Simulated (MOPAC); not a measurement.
MOPAC input (AM1):

```
AM1 FORCE THERMO(298,298) PRECISE LET CHARGE=1 GEO-OK AUX(PRECISION=9) THREADS=1
H2Sb

Sb    0.00085001 1    0.03566120 1    0.00036057 1
H    -1.26354694 1   -1.07930493 1   -0.01380814 1
H     1.21068787 1   -1.13833270 1   -0.00861405 1
```

Output:

```
 *******************************************************************************
 **                                                                           **
 **                              MOPAC v23.2.5                                **
 **                                                                           **
 *******************************************************************************
 ** MOPAC's Digital Object Identifier: https://doi.org/10.5281/zenodo.6511958 **
 **                                                                           **
 ** Please cite the open-source release paper for use of this MOPAC version:  **
 ** J. E. Moussa and J. J. P. Stewart (2026)                                  **
 ** MOPAC: An open-source semiempirical molecular orbital program             **
 ** J. Open Source Softw., 11(119), 8025, https://doi.org/10.21105/joss.08025 **
 *******************************************************************************

                              AM1 CALCULATION RESULTS

 *******************************************************************************
 *  AM1        - The AM1 Hamiltonian to be used
 *  GEO-OK     - OVERRIDE INTERATOMIC DISTANCE AND OTHER SAFETY CHECKS
 *
 *
 *
 *                 CHARGE ON SYSTEM = +1
 *
 *
 *
 *  LET        - OVERRIDE SOME SAFETY CHECKS
 *  PRECISE    - TIGHTER CRITERIA TO BE USED
 *  FORCE      - FORCE CALCULATION SPECIFIED
 *  AUX        - OUTPUT AUXILIARY INFORMATION
 *  THERMO     - THERMODYNAMIC QUANTITIES TO BE CALCULATED
 *******************************************************************************
AM1 FORCE THERMO(298,298) PRECISE LET CHARGE=1 GEO-OK AUX(PRECISION=9) THREADS=1
 H2Sb

   ATOM   CHEMICAL          X               Y               Z
  NUMBER   SYMBOL      (ANGSTROMS)     (ANGSTROMS)     (ANGSTROMS)

     1      Sb          0.00085001  *   0.03566120  *   0.00036057  *
     2       H         -1.26354694  *  -1.07930493  *  -0.01380814  *
     3       H          1.21068787  *  -1.13833270  *  -0.00861405  *

          CARTESIAN COORDINATES

    NO.       ATOM           X           Y           Z

     1        Sb          0.0009      0.0357      0.0004
     2         H         -1.2635     -1.0793     -0.0138
     3         H          1.2107     -1.1383     -0.0086

  H: (AM1): M.J.S. DEWAR ET AL, J. AM. CHEM. SOC. 107 3902-3909 (1985)
 Sb: (AM1): J. J. P. STEWART, J. MOL. MOD., 10, 155-164 (2004)

           Empirical Formula: H2 Sb  =     3 atoms

      MOLECULAR POINT GROUP   :   C2v

      RHF CALCULATION, NO. OF DOUBLY OCCUPIED LEVELS = 3

          HEAT OF FORMATION =     220.702228 KCALS/MOLE

          CARTESIAN COORDINATE DERIVATIVES

   NUMBER  ATOM         X            Y            Z

     1      Sb     -0.021439    -0.023173     0.000000
     2       H      0.021578     0.001540     0.000000
     3       H     -0.000139     0.021632     0.000000

 DIPOLE           X         Y         Z       TOTAL
 POINT-CHG.    -1.204    -1.301     0.000     1.772
 HYBRID         1.882     2.034    -0.000     2.771
 SUM            0.678     0.733     0.000     0.999

          GRADIENT NORM =   0.04396

          MOLECULAR WEIGHT =  123.77

          ROTATIONAL CONSTANTS IN CM(-1)

          A =    6.48594514   B =    5.46107572   C =    2.96477573

           PRINCIPAL MOMENTS OF INERTIA IN UNITS OF 10**(-40)*GRAM-CM**2

          A =        4.3159   B =        5.1259   C =        9.4418

          ORIENTATION OF MOLECULE IN FORCE CALCULATION

    NO.       ATOM         X         Y         Z

     1         Sb      -0.0127   -0.0137    0.0000
     2          H       1.6732   -0.0137    0.0000
     3          H      -0.1435    1.6671   -0.0000

    FIRST DERIVATIVES WILL BE USED IN THE CALCULATION OF SECOND DERIVATIVES

    FOR POINT-GROUP C2v  THERE ARE   4 UNIQUE SYMMETRY FUNCTIONS.


(To convert to Hartree/Bohr^2, multiply by (10^(-21) x N x a0^2)/(4.184 x 627.51) =  0.0642)

           FORCE MATRIX IN MILLIDYNES/ANGSTROM

                 Sb  1       H  2       H  3
 ------------------------------------------
    Sb    1   4.993277
     H    2   3.367574   3.369932
     H    3   3.367534   0.171584   3.369932

          HEAT OF FORMATION =     220.702228 KCALS/MOLE

          ZERO POINT ENERGY       7.906 KCAL/MOL

           NORMAL COORDINATE ANALYSIS (Total motion = 1 Angstrom)

   Root No.       1         2         3

                 1 A1      2 A1      1 B2

                 749.2    2374.0    2407.0

           1   -0.0041   -0.0038   -0.0044
           2   -0.0044   -0.0041    0.0041
           3    0.0000    0.0000   -0.0000
           4   -0.0012    0.4972    0.4970
           5    0.4970   -0.0028    0.0000
           6   -0.0000    0.0000   -0.0000
           7    0.4956   -0.0414    0.0386
           8    0.0374    0.4955   -0.4955
           9   -0.0000   -0.0000    0.0000

           MASS-WEIGHTED COORDINATE ANALYSIS (NORMAL COORDINATES)

   Root No.       1         2         3

                 1 A1      2 A1      1 B2

                 749.2    2374.0    2407.0

           1   -0.0637   -0.0588   -0.0690
           2   -0.0689   -0.0635    0.0639
           3    0.0000    0.0000   -0.0000
           4   -0.0017    0.7044    0.7040
           5    0.7040   -0.0040    0.0000
           6   -0.0000    0.0000   -0.0000
           7    0.7020   -0.0587    0.0546
           8    0.0529    0.7020   -0.7018
           9   -0.0000   -0.0000    0.0000

          DESCRIPTION OF VIBRATIONS

 VIBRATION          1    1A1         ATOM PAIR     ENERGY CONTRIBUTION    RADIAL
 FREQUENCY           749.24         Sb1 -- H 3         +50.0% ( 50.5%)      0.6%
 TRANSITION DIPOLE   0.6238         Sb1 -- H 2         +50.0% ( 50.5%)      0.6%
 TRAVEL (Ang.)       0.4223
 REDUCED MASS        0.5046
 EFFECTIVE MASS      1.2595
 FORCE CONSTANT      0.1669

 VIBRATION          2    2A1         ATOM PAIR     ENERGY CONTRIBUTION    RADIAL
 FREQUENCY          2373.96         Sb1 -- H 2         +50.0% ( 71.2%)     99.4%
 TRANSITION DIPOLE   0.7579         Sb1 -- H 3         +50.0% ( 71.2%)     99.4%
 TRAVEL (Ang.)       0.2376
 REDUCED MASS        0.5033
 EFFECTIVE MASS      1.1649
 FORCE CONSTANT      1.6710

 VIBRATION          3    1B2         ATOM PAIR     ENERGY CONTRIBUTION    RADIAL
 FREQUENCY          2406.97         Sb1 -- H 3         +50.0% ( 70.3%)     99.3%
 TRANSITION DIPOLE   0.1195         Sb1 -- H 2         +50.0% ( 70.3%)     99.3%
 TRAVEL (Ang.)       0.2356
 REDUCED MASS        0.5046
 EFFECTIVE MASS      1.1938
 FORCE CONSTANT      1.7224

      SYMMETRY NUMBER FOR POINT-GROUP C2v =  2

          SYSTEM IS A GROUND STATE

 H2Sb

          MOLECULE IS NOT LINEAR

          THERE ARE  3 GENUINE VIBRATIONS IN THIS SYSTEM
          THIS THERMODYNAMICS CALCULATION IS LIMITED TO
          MOLECULES WHICH HAVE NO INTERNAL ROTATIONS

                    CALCULATED THERMODYNAMIC PROPERTIES
                                          *
   TEMP. (K)   PARTITION FUNCTION   H.O.F.    ENTHALPY  HEAT CAPACITY ENTROPY
                                   KCAL/MOL   CAL/MOLE    CAL/K/MOL  CAL/K/MOL

 298.00  VIB.     0.1028D+01                    59.2414     0.7425     0.2529
         ROT.     0.2578D+03                   888.2803     2.9808    14.0140
         INT.     0.2649D+03                   947.5217     3.7233    14.2669
         TRA.     0.1331D+28                  1480.4672     4.9680    40.3513
         TOT.                      220.702    2427.9889     8.6913    54.6183

   *: NOTE: HEATS OF FORMATION ARE RELATIVE TO THE
            ELEMENTS IN THEIR STANDARD STATE AT 298K
              (=  Standard Enthalpy of Formation).

            Hvib:  Zero-point energy is not included.
                   frequencies of less than zero cm-1 are not included.
            Hrot = (3/2)RT
            Htra = (3/2)RT + pV = (5/2)RT

            Heat capacity is Cp, not Cv

          For more information, see: HTTP://OpenMOPAC.net/Manual/thermochemistry.html

           FORCE CONSTANT IN CARTESIAN COORDINATES (Millidynes/A)

    ATOM   CHEMICAL       X               Y               Z
   NUMBER   SYMBOL  FORCE CONSTANT  FORCE CONSTANT  FORCE CONSTANT

      1      Sb        3.539171        3.516287        0.000049
      2       H        3.365765        0.165346       -0.000758
      3       H        0.186165        3.344946       -0.000758

 **********************
 *                    *
 * JOB ENDED NORMALLY *
 *                    *
 **********************

 == MOPAC DONE ==
```

The dipole moment of an ion depends on the origin.
